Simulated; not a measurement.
Values are calculated unless marked as measured or tabulated.
Ionisation ladder of osmium, from Os to Os21+. Each ion is in the ground configuration listed by NIST, and IE = E(next ion) - E(this ion). Code: a radial shooting solver on a logarithmic mesh with Libxc functionals. Model: non-relativistic Kohn-Sham, TPSS, spin-polarised, spherical densities, point nucleus; open shells are filled with parallel spins first (spin-orbit coupling, left out, can overturn this in heavy ions); meta-GGA in the generalised Kohn-Sham scheme; relativity is left out, which matters for an element this heavy.

| species | configuration | E (hartree) | IE, Delta-SCF (eV) | -e(HOMO) (eV) | HOMO | <r> HOMO (bohr) | IE, NIST (eV) | kind | error (eV) |
|---|---|---|---|---|---|---|---|---|---|
| Os | [Xe] 4f14 5d6 6s2 | -16294.1112 | 6.924 | 4.359 | 6s down | 3.49 | 8.438 | exp. | -1.514 |
| Os+ | [Xe] 4f14 5d6 6s1 | -16293.8568 | 15.144 | 11.891 | 6s up | 3.02 | 17 | semi-emp. | -1.856 |
| Os2+ | [Xe] 4f14 5d6 | -16293.3002 | 27.532 | 21.798 | 5d down | 1.68 | 25 | theory | +2.532 |
| Os3+ | [Xe] 4f14 5d5 | -16292.2885 | 43.945 | 37.375 | 5d up | 1.57 | 41 | theory | +2.945 |
| Os4+ | [Xe] 4f14 5d4 | -16290.6735 | 57.639 | 50.659 | 5d up | 1.51 | 55 | theory | +2.639 |
| Os5+ | [Xe] 4f14 5d3 | -16288.5553 | 72.069 | 64.741 | 5d up | 1.45 | 70 | theory | +1.969 |
| Os6+ | [Xe] 4f14 5d2 | -16285.9069 | 87.127 | 79.501 | 5d up | 1.41 | 85 | theory | +2.027 |
| Os7+ | [Xe] 4f14 5d1 | -16282.7050 | 102.72 | 94.842 | 5d up | 1.37 | 102.0 | semi-emp. | +0.7 |
| Os8+ | [Xe] 4f14 | -16278.9300 | 167.40 | 158.06 | 5p | 1.13 | 168.7 | semi-emp. | -1.3 |
| Os9+ | [Kr] 4d10 4f14 5s2 5p5 | -16272.7783 | 186.20 | 176.77 | 5p down | 1.11 | 190 | theory | -3.8 |
| Os10+ | [Kr] 4d10 4f14 5s2 5p4 | -16265.9356 | 205.03 | 195.63 | 5p down | 1.10 | 213 | theory | -8.0 |
| Os11+ | [Kr] 4d10 4f14 5s2 5p3 | -16258.4010 | 229.81 | 219.81 | 5p up | 1.08 | 235 | theory | -5.2 |
| Os12+ | [Kr] 4d10 4f14 5s2 5p2 | -16249.9555 | 291.25 | 239.84 | 5p up | 1.07 | 269 | theory | +22.2 |
| Os13+ | [Kr] 4d10 4f13 5s2 5p2 | -16239.2524 | 228.56 | 265.01 | 5p up | 1.04 | 298 | theory | -69.4 |
| Os14+ | [Kr] 4d10 4f14 5s2 | -16230.8531 | 342.61 | 311.77 | 5s | 0.990 | 322 | theory | +20.6 |
| Os15+ | [Kr] 4d10 4f13 5s2 | -16218.2623 | 380.41 | 338.29 | 5s down | 0.973 | 367 | theory | +13.4 |
| Os16+ | [Kr] 4d10 4f12 5s2 | -16204.2826 | 376.32 | 365.52 | 5s down | 0.956 | 410 | theory | -33.7 |
| Os17+ | [Kr] 4d10 4f12 5s1 | -16190.4529 | 402.14 | 391.07 | 5s up | 0.944 | 436 | theory | -33.9 |
| Os18+ | [Kr] 4d10 4f12 | -16175.6747 | 476.70 | 456.28 | 4f down | 0.491 | 470 | theory | +6.7 |
| Os19+ | [Kr] 4d10 4f11 | -16158.1563 | 518.32 | 497.31 | 4f down | 0.482 | 520 | theory | -1.7 |
| Os20+ | [Kr] 4d10 4f10 | -16139.1085 | 561.08 | 539.51 | 4f down | 0.474 | 570 | theory | -8.9 |
| Os21+ | [Kr] 4d10 4f9 | -16118.4892 | 604.95 | 582.83 | 4f down | 0.466 | 620 | theory | -15.1 |

Reference values: NIST Atomic Spectra Database (exp. = measured, semi-emp. = semi-empirical, theory = theoretical value adopted there). Errors are taken from the NIST values before rounding. The ionisation energy per charge of the ion left behind rises most, in proportion, at Os8+ ([Xe] 4f14), from 12.840 to 18.600 eV. Against the entries that are not theoretical the mean signed error is -7.2 % and the largest -17.9 %. Relativity is left out here, which matters for elements this heavy. Open shells are spherical and high-spin; term and fine-structure splittings are not resolved. Where the value falls from one ion to the next, the NIST configurations are not the lowest of this model.

Time and hardware: 23 timed runs behind this took 0.19 to 0.27 s of wall time each (median 0.23 s), on one thread (processor not recorded).
